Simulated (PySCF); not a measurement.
iridium atom (Ir), quartet (core potentials on Ir).

PySCF was given this input:
```python
from pyscf import gto, scf, mcscf
import numpy

mol = gto.Mole()
mol.atom = '''
    Ir    0.00000000    0.00000000    0.00000000
'''
mol.basis = 'def2-svp'
mol.ecp = {'Ir': 'def2-svp'}
mol.spin = 3
mol.verbose = 4
mol.build()

mf = scf.ROHF(mol)
mf.kernel()
mc = mcscf.CASSCF(mf, 6, 7)
mc.kernel()
occ = numpy.linalg.eigvalsh(mc.fcisolver.make_rdm1(mc.ci, mc.ncas, mc.nelecas))[::-1]
ss = mc.fcisolver.spin_square(mc.ci, mc.ncas, mc.nelecas)[0]
print('natural occupations', occ.round(4), ' <S^2>', round(ss, 4))
```

Question: Predict the natural occupations of the active orbitals from CASSCF(7,6)/def2-SVP (PySCF).

Answer: 2.00, 1.99, 1.00, 1.00, 1.00, 0.01

Question: What is the computed number of basis functions (CASSCF(7,6)/def2-SVP)?

Answer: 32

These values belong to the state on which the SCF converged, which isn't shown to be the lowest. The default choice of active orbitals starts by splitting a degenerate set of three doubly occupied ROHF orbitals (one in the core, two active), so the occupations hold for this active space only.
